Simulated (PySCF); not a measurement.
Numbering as in the mapped SMILES `[Cl:1][B:2]([Cl:3])[c:4]1[cH:5][cH:6][cH:7][cH:8][cH:9]1` (H(Xn): hydrogen on atom n).

- B97-2/pcSseg-2 with gauge-including orbitals
- PBE0-D3(BJ)/def2-TZVP structure
- run in PySCF 2.14
- single conformer, isolated molecule, fast rotation and ring inversion assumed for equivalent nuclei, non-relativistic Hamiltonian

Scale: 13C (σref 185.38), 1H (σref 31.64) vs TMS; 35Cl (σref 941.52) vs HCl; 11B (σref 99.77) vs BF3·OEt2 (reference shieldings calculated alike).

| atoms | nucleus | count | δ (ppm) |
| --- | --- | --- | --- |
| C4 | 13C | 1 | ? |
| B2 | 11B | 1 | 55.9 |
| C7 | 13C | 1 | 142.5 |
| H(C6)/H(C8) | 1H | 2 | 7.75 |
| H(C5)/H(C9) | 1H | 2 | 8.64 |
| C6/C8 | 13C | 2 | 134.3 |
| Cl1/Cl3 | 35Cl | 2 | ? |
| H(C7) | 1H | 1 | 7.91 |
| C5/C9 | 13C | 2 | ? |

Question: Fill in the missing shifts.

Answer: 
- C5/C9: 145.3 ppm, aromatic CH
- C4: 139.5 ppm, substituted aromatic carbon
- Cl1/Cl3: 209 ppm, chlorine bonded to B

A carbon bonded to boron is broadened by the quadrupolar boron nucleus and is often missing from a measured spectrum. Shifts are as computed. Against solution values, carbons near 30 ppm lie about +3 ppm off and those near 130 ppm about +7 ppm. Of 1309 compounds with measured shifts, 239 miss one by over three times the rms of a fit or turn the order of signals round; such compounds aren't used in these exercises.

Time and hardware: the B97-2/pcSseg-2 NMR shielding run behind this (14 atoms in its input) needed 2.7 min of wall time on 2 threads of Intel Xeon at 2.5 GHz, with a peak memory of 2.8 GiB. The host was shared, so the time is rough.
